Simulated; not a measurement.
`FC(F)=C(F)C(F)F` + `C[SiH2]O` → `C[SiH2]OC(F)F` + `FC=C(F)F`  (substitution at a C–C bond)

Computed with an electronic-structure code on PBE0-D4/def2-TZVP structures; ΔE is electronic, products minus reactants. CCSD(T)/CBS is the MP2 limit (def2-TZVPP, def2-QZVPP) plus CCSD(T) − MP2 in def2-TZVPP, frozen cores. This one scheme is used for every species. Each species was taken in one conformer, which may not be the lowest.

| species | HF/def2-TZVPP energy (Eh) |
| --- | --- |
| `FC(F)=C(F)C(F)F` | -611.59039 |
| `C[SiH2]O` | -405.27571 |
| `C[SiH2]OC(F)F` | -642.13315 |
| `FC=C(F)F` | -374.74255 |

**Question.** Work out ΔE.

**Answer.** ΔE = (-642.13315) + (-374.74255) − (-611.59039) − (-405.27571) = -0.00960 Eh = -25.2 kJ/mol. CCSD(T)/CBS gives -10.2 kJ/mol.

Largest T1 diagnostic among the species: 0.013.

In def2-TZVPP, CCSD(T) changes the Hartree–Fock value by +12.9 kJ/mol (the triples alone add +1.3 kJ/mol) and MP2 changes it by +16.0 kJ/mol.

Wall-clock times of runs on species here: CCSD(T)/def2-TZVPP single point (4 runs), 37 s to 7 min each. They ran on 2 to 4 threads of AMD EPYC 9R45 or Arm Neoverse V1 (where recorded). Some shared hosts; development build.
